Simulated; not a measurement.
Reactions of H$_{4}$O$_{2}$SiSn, SMILES `[OH][Sn][O][SiH3]`.

Program: an electronic-structure code. Geometries: PBE0-D4/def2-TZVP. ΔE: electronic, gas phase. CBS: MP2 limit from def2 TZ/QZ plus the TZ coupled-cluster correction, frozen cores. This one scheme is used for every species. Functionals use def2-TZVPP. Elements past krypton have def2 core potentials. For As, Br, Ga, Mg, Sn outer-core shells are correlated without core-valence functions, which leaves a few kJ/mol of doubt a bond. Scalar relativity is left out up to krypton. One conformer a species, not always the lowest.

```csv
reaction,B2PLYP (kcal/mol),ωB97X-V (kcal/mol),PBE0-D4 (kcal/mol),HF/CBS(def2) (kcal/mol)
`[OH][Sn][O][SiH3]` + `NC(O)(F)F` → `[OH][Sn][OH]` + `NC(F)(F)O[SiH3]`,5.1,4.8,5.5,6.5
`[OH][Sn][O][SiH3]` + `O[SiH3]` → `[SiH3][O][Sn][O][SiH3]` + H₂O,-3.5,-4.2,-4.6,-5.1
`[OH][Sn][O][SiH3]` + `CB(N)O` → `CB(N)O[SiH3]` + `[OH][Sn][OH]`,3.9,3.8,3.9,4.4
`[OH][Sn][O][SiH3]` + `[MgH][O][SiH3]` → `[SiH3][O][Sn][O][SiH3]` + `[OH][MgH]`,5.0,4.1,4.3,4.5
`[OH][Sn][O][SiH3]` → `[OH][Sn][OH]` + `[SiH2]`,81.1,83.8,82.5,82.1
`[OH][Sn][O][SiH3]` + HBr → `[OH][Sn][Br]` + `O[SiH3]`,-12.4,-11.6,-14.0,-14.6
`[OH][Sn][O][SiH3]` + `Cl[CH2][ZnH]` → `[SiH3][O][Sn][Cl]` + `O[CH2][ZnH]`,-2.8,-3.1,-4.5,-5.4
`[OH][Sn][O][SiH3]` + `C[S][Ga]([F])[F]` → `C[S][Sn][O][SiH3]` + `[OH][Ga]([F])[F]`,3.1,4.7,3.0,3.1
`[OH][Sn][O][SiH3]` + HCl → `[OH][Sn][Cl]` + `O[SiH3]`,-9.4,-9.0,-10.6,-11.5
`[OH][Sn][O][SiH3]` + `C[SiH2][AsH2]` → `C[SiH]([SiH3])[AsH2]` + `[OH][Sn][OH]`,25.2,23.5,19.6,31.7
```

(1) Give the CCSD(T)/CBS values in the same order. (An estimate is asked.)

Largest T1 diagnostic: 0.018, for `[OH][Sn][OH]`.

Answers

(1) Computed: 5.2, -5.6, 3.8, 4.1, 81.7, -11.9, -1.8, 3.7, -8.6, 23.8 kcal/mol.

Wall-clock times of runs on species here (2 to 13 atoms): PBE0-D4/def2-TZVPP single point (24 runs), 0.2 to 8 s each on 2 to 4 threads, plus one NVIDIA H100 GPU for 2 of the runs; PBE0-D4/def2-TZVP vibrational analysis (21 runs), 0.8 s to 2.8 min each on 2 to 4 threads, plus one NVIDIA H100 GPU for one of the runs. They ran on various AMD EPYC and Arm Neoverse processors (where recorded). Some hosts and some GPUs were shared with other jobs. The program was a development build.
